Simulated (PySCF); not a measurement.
## Multinuclear NMR of C4H7F3Si2

Molfile (atoms numbered from 1):
```
C4H7F3Si2
     RDKit          3D

 16 16  0  0  0  0  0  0  0  0999 V2000
   -1.6385    1.0866   -1.4001 C   0  0  0  0  0  0  0  0  0  0  0  0
   -1.0152    0.4335   -0.4310 C   0  0  0  0  0  0  0  0  0  0  0  0
   -1.4405   -1.1617    0.5436 Si  0  0  0  0  0  4  0  0  0  0  0  0
    0.1243   -0.7469    1.6005 C   0  0  0  0  0  0  0  0  0  0  0  0
    0.6038    0.7452    0.5099 Si  0  0  1  0  0  4  0  0  0  0  0  0
    2.0697    0.2072   -0.6558 C   0  0  0  0  0  0  0  0  0  0  0  0
    1.8543   -0.9926   -1.2355 F   0  0  0  0  0  0  0  0  0  0  0  0
    3.2498    0.0986   -0.0083 F   0  0  0  0  0  0  0  0  0  0  0  0
    2.2823    1.0765   -1.6658 F   0  0  0  0  0  0  0  0  0  0  0  0
   -1.2526    1.9980   -1.8326 H   0  0  0  0  0  0  0  0  0  0  0  0
   -2.5722    0.7346   -1.8138 H   0  0  0  0  0  0  0  0  0  0  0  0
   -1.3528   -2.3974   -0.2308 H   0  0  0  0  0  0  0  0  0  0  0  0
   -2.7024   -1.0993    1.2847 H   0  0  0  0  0  0  0  0  0  0  0  0
   -0.1095   -0.4715    2.6250 H   0  0  0  0  0  0  0  0  0  0  0  0
    0.8648   -1.5401    1.6572 H   0  0  0  0  0  0  0  0  0  0  0  0
    1.0270    2.0384    1.0416 H   0  0  0  0  0  0  0  0  0  0  0  0
  1  2  2  0
  2  3  1  0
  3  4  1  0
  4  5  1  0
  5  6  1  0
  6  7  1  0
  6  8  1  0
  6  9  1  0
  5  2  1  0
  1 10  1  0
  1 11  1  0
  3 12  1  0
  3 13  1  0
  4 14  1  0
  4 15  1  0
  5 16  1  1
M  END
```

- shielding tensors at PBE0/pcSseg-1 (GIAO)
- geometry: GFN2-xTB
- code: PySCF
- single conformer, one averaged value for each set of equivalent atoms, gas phase, no relativistic terms

Q: What are the ¹⁹F shifts?

A: 
```
   atoms              environment  σ (ppm)  δ (ppm)
F7/F8/F9  fluorine of a CF3 group    247.9    -63.0
```

Shieldings were converted by a linear fit to measured shifts: ¹⁹F: δ = 146.13 − 0.903σ +14.6 on sp3 carbon (rms 6.0 ppm, 223 shifts, 7.0 ppm with the 5 outliers that the fit left out vs CFCl3, solution or neat liquid). Occasional misses reach two or three times the rms, and more in compound classes unlike the fitted ones.

On a 400 MHz spectrometer ¹⁹F resonates near 376.4 MHz, so 1 ppm is 376.4 Hz.

Q: What are the ²⁹Si shifts?

A: 
| atoms | environment | σ (ppm) | δ (ppm) |
| --- | --- | --- | --- |
| Si5 | silicon bonded to 3 C, H, in a 4-membered ring | 370.8 | -24.8 |
| Si3 | silicon bonded to 2 C, 2 H, in a 4-membered ring | 388.4 | -39.3 |

Shieldings were converted by a linear fit to measured shifts: ²⁹Si: δ = 279.94 − 0.822σ (rms 8.9 ppm, 72 shifts, 25.8 ppm with the 6 outliers that the fit left out vs TMS, solution or neat liquid). A few per cent of atoms miss by over 2 rms, more outside the fitted compound classes.

On a 400 MHz spectrometer ²⁹Si resonates near 79.5 MHz, so 1 ppm is 79.5 Hz.

The PBE0/pcSseg-1 NMR shielding run behind this (16 atoms in its input) took 2.1 min on one thread of Intel Xeon at 2.5 GHz, with a peak memory of 0.91 GiB. The host was shared, so the time is rough.
